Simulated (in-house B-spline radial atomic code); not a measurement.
Orbital energies and mean radii along the 41-electron series, configuration 1s2 2s2 2p6 3s2 3p6 3d10 4s2 4p6 4d3/2(4) 4d5/2(1). The effective charge is n√(-2ε), a non-relativistic measure. Computed with a B-spline radial code for spherical atoms: Dirac-Hartree-Fock, jj configuration that fills j = l - 1/2 first, finite nuclei.

```json
{"ion": "Au38+", "Z": "79", "energy of 3d3/2 (Eh)": "-145.8", "mean radius of 3d3/2 (bohr)": "0.16242", "energy of 3d5/2 (Eh)": "-142.28", "mean radius of 3d5/2 (bohr)": "0.1673", "energy of 3p3/2 (Eh)": "-162.1", "mean radius of 3p3/2 (bohr)": "0.18655", "energy of 4p1/2 (Eh)": "-77.644", "mean radius of 4p1/2 (bohr)": "0.37222", "effective charge of 3d3/2": "51.229"}
{"ion": "Hg39+", "Z": "80", "energy of 3d3/2 (Eh)": "?", "mean radius of 3d3/2 (bohr)": "?", "energy of 3d5/2 (Eh)": "?", "mean radius of 3d5/2 (bohr)": "?", "energy of 3p3/2 (Eh)": "?", "mean radius of 3p3/2 (bohr)": "?", "energy of 4p1/2 (Eh)": "?", "mean radius of 4p1/2 (bohr)": "?", "effective charge of 3d3/2": "?"}
{"ion": "Tl40+", "Z": "81", "energy of 3d3/2 (Eh)": "-157.78", "mean radius of 3d3/2 (bohr)": "0.15709", "energy of 3d5/2 (Eh)": "-153.83", "mean radius of 3d5/2 (bohr)": "0.16204", "energy of 3p3/2 (Eh)": "-174.68", "mean radius of 3p3/2 (bohr)": "0.18075", "energy of 4p1/2 (Eh)": "-84.769", "mean radius of 4p1/2 (bohr)": "0.35774", "effective charge of 3d3/2": "53.292"}
{"ion": "Pb41+", "Z": "82", "energy of 3d3/2 (Eh)": "-163.95", "mean radius of 3d3/2 (bohr)": "0.15455", "energy of 3d5/2 (Eh)": "-159.77", "mean radius of 3d5/2 (bohr)": "0.15953", "energy of 3p3/2 (Eh)": "-181.15", "mean radius of 3p3/2 (bohr)": "0.17797", "energy of 4p1/2 (Eh)": "-88.462", "mean radius of 4p1/2 (bohr)": "0.35085", "effective charge of 3d3/2": "54.323"}
{"ion": "Bi42+", "Z": "83", "energy of 3d3/2 (Eh)": "-170.23", "mean radius of 3d3/2 (bohr)": "0.15208", "energy of 3d5/2 (Eh)": "-165.82", "mean radius of 3d5/2 (bohr)": "0.1571", "energy of 3p3/2 (Eh)": "-187.74", "mean radius of 3p3/2 (bohr)": "0.17527", "energy of 4p1/2 (Eh)": "-92.245", "mean radius of 4p1/2 (bohr)": "0.34417", "effective charge of 3d3/2": "55.355"}
{"ion": "Po43+", "Z": "84", "energy of 3d3/2 (Eh)": "?", "mean radius of 3d3/2 (bohr)": "?", "energy of 3d5/2 (Eh)": "?", "mean radius of 3d5/2 (bohr)": "?", "energy of 3p3/2 (Eh)": "?", "mean radius of 3p3/2 (bohr)": "?", "energy of 4p1/2 (Eh)": "?", "mean radius of 4p1/2 (bohr)": "?", "effective charge of 3d3/2": "?"}
{"ion": "At44+", "Z": "85", "energy of 3d3/2 (Eh)": "?", "mean radius of 3d3/2 (bohr)": "?", "energy of 3d5/2 (Eh)": "?", "mean radius of 3d5/2 (bohr)": "?", "energy of 3p3/2 (Eh)": "?", "mean radius of 3p3/2 (bohr)": "?", "energy of 4p1/2 (Eh)": "?", "mean radius of 4p1/2 (bohr)": "?", "effective charge of 3d3/2": "?"}
{"ion": "Rn45+", "Z": "86", "energy of 3d3/2 (Eh)": "-189.83", "mean radius of 3d3/2 (bohr)": "0.14509", "energy of 3d5/2 (Eh)": "-184.62", "mean radius of 3d5/2 (bohr)": "0.15022", "energy of 3p3/2 (Eh)": "-208.26", "mean radius of 3p3/2 (bohr)": "0.1676", "energy of 4p1/2 (Eh)": "-104.14", "mean radius of 4p1/2 (bohr)": "0.32533", "effective charge of 3d3/2": "58.454"}
{"ion": "Fr46+", "Z": "87", "energy of 3d3/2 (Eh)": "-196.6", "mean radius of 3d3/2 (bohr)": "0.14289", "energy of 3d5/2 (Eh)": "-191.11", "mean radius of 3d5/2 (bohr)": "0.14806", "energy of 3p3/2 (Eh)": "-215.34", "mean radius of 3p3/2 (bohr)": "0.16518", "energy of 4p1/2 (Eh)": "-108.29", "mean radius of 4p1/2 (bohr)": "0.31941", "effective charge of 3d3/2": "59.488"}
{"ion": "Ra47+", "Z": "88", "energy of 3d3/2 (Eh)": "-203.5", "mean radius of 3d3/2 (bohr)": "0.14075", "energy of 3d5/2 (Eh)": "-197.71", "mean radius of 3d5/2 (bohr)": "0.14596", "energy of 3p3/2 (Eh)": "-222.55", "mean radius of 3p3/2 (bohr)": "0.16282", "energy of 4p1/2 (Eh)": "-112.54", "mean radius of 4p1/2 (bohr)": "0.31365", "effective charge of 3d3/2": "60.523"}
{"ion": "Ac48+", "Z": "89", "energy of 3d3/2 (Eh)": "-210.52", "mean radius of 3d3/2 (bohr)": "0.13866", "energy of 3d5/2 (Eh)": "-204.42", "mean radius of 3d5/2 (bohr)": "0.14391", "energy of 3p3/2 (Eh)": "-229.88", "mean radius of 3p3/2 (bohr)": "0.16052", "energy of 4p1/2 (Eh)": "-116.88", "mean radius of 4p1/2 (bohr)": "0.30806", "effective charge of 3d3/2": "61.558"}
```

(1) Fill in the row of Hg39+.

(2) Fill in the row of Po43+.

(3) Fill in the row of At44+.

(4) How does the screening of 3d3/2 change?

Answers

(1) energy of 3d3/2 (Eh): -151.73; mean radius of 3d3/2 (bohr): 0.15972; energy of 3d5/2 (Eh): -148; mean radius of 3d5/2 (bohr): 0.16463; energy of 3p3/2 (Eh): -168.33; mean radius of 3p3/2 (bohr): 0.18361; energy of 4p1/2 (Eh): -81.163; mean radius of 4p1/2 (bohr): 0.36486; effective charge of 3d3/2: 52.26.

(2) energy of 3d3/2 (Eh): -176.64; mean radius of 3d3/2 (bohr): 0.14968; energy of 3d5/2 (Eh): -171.97; mean radius of 3d5/2 (bohr): 0.15474; energy of 3p3/2 (Eh): -194.46; mean radius of 3p3/2 (bohr): 0.17264; energy of 4p1/2 (Eh): -96.118; mean radius of 4p1/2 (bohr): 0.3377; effective charge of 3d3/2: 56.388.

(3) energy of 3d3/2 (Eh): -183.18; mean radius of 3d3/2 (bohr): 0.14735; energy of 3d5/2 (Eh): -178.24; mean radius of 3d5/2 (bohr): 0.15245; energy of 3p3/2 (Eh): -201.3; mean radius of 3p3/2 (bohr): 0.17009; energy of 4p1/2 (Eh): -100.08; mean radius of 4p1/2 (bohr): 0.33142; effective charge of 3d3/2: 57.421.

(4) Z less the effective charge goes from 27.77 at Z = 79 to 27.44 at Z = 89; as the effective charge is taken from the energy by the non-relativistic formula, relativistic binding enters this too.

Timing: 11 timed runs behind this took 0.36 to 0.6 s of wall time each (median 0.57 s), on one thread (processor not recorded).
